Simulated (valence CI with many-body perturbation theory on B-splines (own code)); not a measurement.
## At52+: calculated level list

Method: relativistic CI+MBPT: five valence electrons over a frozen Dirac-Fock core [Ar] 3d10, a basis of 9 s, 9 p, 8 d, 6 f, 3 g, 1 h functions for each j, with the one-electron correlation potential Σ1 (screened to all orders), the two-electron term Σ2, the three-electron term Σ3, Breit, model QED; selected single and double excitations, second order for the rest (own B-spline code, finite nucleus).

The last digits are not significant, and no measured levels were compared; by estimate large intervals hold to a few tenths of a per cent, small ones and those within an open d or f shell to about a per cent. Among the levels kept, up to 340 cm⁻¹ of a level comes from second order outside the variational space, and about a tenth of that is noise between levels of different J, which matters for small intervals.

Levels 46 to 53 of 53, with energies above the lowest level, (4s^2 4p1/2^2 4p3/2) J=3/2. "Leading %" is the weight of the configuration and term that name the level; weights of strongly mixed levels are sums over their largest components and can fall short. In the jj column 3d3/2^4 stands for four electrons in 3d with j = 3/2.

| No. | Configuration | Term | J | E (eV) | Leading % | Second component | g | Leading jj |
| --- | --- | --- | --- | --- | --- | --- | --- | --- |
| 46 | 4s.4p3.4d | 2P° | 3/2 | 588.46 | 27 | 21 % 4s.4p3.4d 4D° | 1.340 | 4s 4p1/2^2 4p3/2 4d5/2 (92 %) |
| 47 | 4s.4p3.4d | 2D° | 5/2 | 591.36 | 30 | 22 % 4s.4p3.4d 2F° | 1.088 | 4s 4p1/2^2 4p3/2 4d5/2 (90 %) |
| 48 | 4s2.4p2.4d | 2D | 3/2 | 603.50 | 31 | 26 % 4s2.4p2.4d 4P | 1.189 | 4s^2 4p3/2^2 4d3/2 (91 %) |
| 49 | 4s2.4p2.4d | 2D | 5/2 | 604.44 | 25 | 25 % 4s2.4p2.4d 4D | 1.173 | 4s^2 4p3/2^2 4d3/2 (93 %) |
| 50 | 4s2.4p2.4d | 4P | 1/2 | 605.00 | 45 | 24 % 4s2.4p2.4d 2P | 1.660 | 4s^2 4p3/2^2 4d3/2 (92 %) |
| 51 | 4s2.4p2.4d | 2F | 7/2 | 606.01 | 46 | 25 % 4s2.4p2.4d 2G | 1.109 | 4s^2 4p3/2^2 4d3/2 (97 %) |
| 52 | 4s2.4p.4d2 | 2P° | 1/2 | 606.69 | 42 | 38 % 4s2.4p.4d2 4D° | 0.642 | 4s^2 4p1/2 4d3/2^2 (94 %) |
| 53 | 4s2.4p.4d2 | 2D° | 3/2 | 611.99 | 38 | 34 % 4s2.4p.4d2 4F° | 0.785 | 4s^2 4p1/2 4d3/2^2 (92 %) |

Timing: the calculation behind this took 4 min of wall time on one thread of Arm Neoverse V1. The host was shared, so the time is rough.
